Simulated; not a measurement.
Reactions of C2H6BFSi, SMILES `BC1C[SiH]1F`.

Isolated molecules relaxed with PBE0-D4/def2-TZVP; ΔE leaves out vibrations. CCSD(T)/CBS adds triple-zeta CCSD(T) − MP2 to the extrapolated MP2 energy (def2 sets, frozen cores). This one scheme is used for every species. DFT in def2-TZVPP. For Se outer-core shells are correlated without core-valence functions, which leaves a few kJ/mol of doubt a bond. Scalar relativity is left out up to krypton. One conformer a species, not always the lowest.

| reaction | CCSD(T)/CBS(def2) (kcal/mol) |
| --- | --- |
| `B[C@@H]1C[Si@@H]1F` + `FCC[SiH3]` → `BCC[SiH3]` + `F[C@H]1C[Si@@H]1F` | 19.6 |
| `B[C@@H]1C[Si@@H]1F` + `BC=C` → `B/C=C/B` + `F[SiH]1CC1` | 10.2 |
| `B[C@@H]1C[Si@@H]1F` + `[SiH3][SiH2][SeH]` → `B[Se][SiH2][SiH3]` + `F[SiH]1CC1` | -9.0 |
| `B[C@@H]1C[Si@@H]1F` + `OC(F)Cl` → `BOC(F)Cl` + `F[SiH]1CC1` | -17.1 |
| `B[C@@H]1C[Si@@H]1F` + `F[SiH2]N[SiH3]` → `BN([SiH3])[SiH2]F` + `F[SiH]1CC1` | -15.7 |
| `B[C@@H]1C[Si@@H]1F` + `CBS` → `BSBC` + `F[SiH]1CC1` | ? |
| `B[C@@H]1C[Si@@H]1F` + `SBS` → `BSBS` + `F[SiH]1CC1` | ? |

Task: Fill in the missing values. (Best estimate.)

Result: Computed: `B[C@@H]1C[Si@@H]1F` + `CBS` → `BSBC` + `F[SiH]1CC1`: -4.5 kcal/mol; `B[C@@H]1C[Si@@H]1F` + `SBS` → `BSBS` + `F[SiH]1CC1`: -6.0 kcal/mol.

Largest T1 diagnostic: 0.015, for `BSBS`.

Wall-clock times of runs on species here: PBE0-D4/def2-TZVP vibrational analysis (14 runs), 46 s to 3.3 min each. They ran on 2 to 4 threads of various AMD EPYC, Arm Neoverse and Intel Xeon processors (where recorded), plus one NVIDIA H100 GPU for one of the runs. Some shared hosts and GPUs; development build.
